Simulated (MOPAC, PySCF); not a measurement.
CH4BN, SMILES `B[C]N`, neutral singlet in the gas phase.

Z-matrix (Å, degrees):
```
C
N 1 1.2771
H 2 1.0233 1 122.83
H 2 1.0233 3 114.34 1 180.00
B 1 1.4091 3 154.84 2 180.00
H 5 1.2101 1 118.74 3 -90.00
H 5 1.2101 6 122.52 1 180.00
```
Charge 0, multiplicity 1.

All levels are single points at this geometry (PBE0-D4/def2-SVP); Pople sets use spherical d functions. Orbital energies aren't observables, and empty levels follow the basis.

```json
[
 {"level": "PBE0-D4/def2-TZVP in PySCF", "HOMO (eV)": "-6.22", "LUMO (eV)": "-0.60", "gap (eV)": "5.63", "dipole (D)": "4.36", "vertical IE, Delta-SCF (eV)": "–"},
 {"level": "B3LYP/6-31G* in PySCF", "HOMO (eV)": "-5.64", "LUMO (eV)": "-0.39", "gap (eV)": "5.25", "dipole (D)": "4.39", "vertical IE, Delta-SCF (eV)": "8.32"},
 {"level": "BP86/6-31G* in PySCF", "HOMO (eV)": "-4.78", "LUMO (eV)": "-1.40", "gap (eV)": "3.38", "dipole (D)": "4.45", "vertical IE, Delta-SCF (eV)": "–"},
 {"level": "PBE/6-31G* in PySCF", "HOMO (eV)": "-4.67", "LUMO (eV)": "-1.30", "gap (eV)": "3.37", "dipole (D)": "4.45", "vertical IE, Delta-SCF (eV)": "8.29"},
 {"level": "SVWN5/6-31G* in PySCF", "HOMO (eV)": "-4.76", "LUMO (eV)": "-1.47", "gap (eV)": "3.29", "dipole (D)": "4.50", "vertical IE, Delta-SCF (eV)": "8.52"},
 {"level": "HF/3-21G in PySCF", "HOMO (eV)": "-8.74", "LUMO (eV)": "4.23", "gap (eV)": "12.98", "dipole (D)": "4.26", "vertical IE, Delta-SCF (eV)": "–"},
 {"level": "HF/STO-3G in PySCF", "HOMO (eV)": "-6.92", "LUMO (eV)": "8.08", "gap (eV)": "15.00", "dipole (D)": "3.72", "vertical IE, Delta-SCF (eV)": "–"},
 {"level": "AM1 in MOPAC", "HOMO (eV)": "-8.49", "LUMO (eV)": "1.26", "gap (eV)": "9.75", "dipole (D)": "3.23", "vertical IE, Delta-SCF (eV)": "–"},
 {"level": "PM7 in MOPAC", "HOMO (eV)": "-8.93", "LUMO (eV)": "0.39", "gap (eV)": "9.32", "dipole (D)": "5.09", "vertical IE, Delta-SCF (eV)": "–"}
]
```
